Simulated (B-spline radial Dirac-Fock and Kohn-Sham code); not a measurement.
# X-ray emission lines of Bk⁵⁺

System: berkelium as Bk⁵⁺, 1s2 2s2 2p6 3s2 3p6 3d10 4s2 4p6 4d10 4f14 5s2 5p6 5d10 5f6 6s2 6p6, inside a Watson sphere of charge -5 and radius 2.4 Å (a model of the Madelung potential; inside it an electron's potential energy is raised by 30.0 eV).

Calculated with an atomic code on a B-spline grid, using Dirac-Fock ΔSCF + Breit + QED. A line energy is the difference of two single-hole energies; the list is a selection of electric-dipole transitions between resolved j subshells. Electron correlation is not included.

```tsv
line	energy (eV)	wavelength (Å)
K-P3	131542.1	0.094254
K-P2	131526.4	0.094266
K-O3	131299.4	0.094429
K-O2	131221.2	0.094485
Kβ2'	130293.2	0.095158
Kβ2''	129979.3	0.095388
Kβ1	126562.2	0.097963
Kβ3	125399.8	0.098871
Kα1	112113.8	0.11059
Kα2	107178.0	0.11568
L1-P3	25260.2	0.49083
L1-P2	25244.6	0.49113
```
